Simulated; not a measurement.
Consider the ligand exchange at the Sn–N bond: `[CH3][Sn]([NH2])([F])[F]` + HCl → `[CH3][Sn]([F])([F])[Cl]` + NH₃.

Program: an electronic-structure code. Geometries: PBE0-D4/def2-TZVP. ΔE: electronic, gas phase. CBS: MP2 limit from def2 TZ/QZ plus the TZ coupled-cluster correction, frozen cores. This one scheme is used for every species. Functionals use def2-TZVPP. def2 core potentials past Kr. For Sn outer-core shells are correlated without core-valence functions, which leaves a few kJ/mol of doubt a bond. One conformer a species, not always the lowest.

| level | ΔE (kJ/mol) |
| --- | --- |
| r2SCANh-D4 | -87.2 |
| ωB97X-V | -82.7 |

Q: What does CCSD(T)/CBS give? (An estimate is asked.)

A: Computed: -81.8 kJ/mol. The listed levels differ from it by -5.4, -0.9 kJ/mol.

Largest T1 diagnostic among the species: 0.013.

In def2-TZVPP, CCSD(T) changes the Hartree–Fock value by +17.0 kJ/mol (the triples alone add +0.9 kJ/mol) and MP2 changes it by +15.3 kJ/mol. Leaving LDA and LC-ωPBE aside and taking each functional with its dispersion term where it has one, the values, not all of them listed here, spread over 9.6 kJ/mol, from B97M-V to CAM-B3LYP-D4. LDA lies +6.5 kJ/mol from PBE without D4. From BLYP to BHLYP (50 % exact exchange), in def2-TZVPP and without D4, ΔE moves by −4.7 kJ/mol.

CCSD(T)/CBS has its own doubt, a few kJ/mol and more with outer-core shells, so smaller differences from it don't rank the levels.

Wall times of runs on species here (2 to 10 atoms): PBE0-D4/def2-TZVPP single point (4 runs), 0.2 to 4.1 s each; B3LYP-D4/def2-TZVPP single point (4 runs), 0.25 to 6 s each; wB97X-V/def2-TZVPP single point (4 runs), 0.6 to 9 s each; PBE0-D4/def2-TZVP vibrational analysis (3 runs), 1.5 to 55 s each. They ran on 2 to 4 threads of AMD EPYC 7R13 or AMD EPYC 9R45 (where recorded). Some hosts were shared with other jobs. The program was a development build.
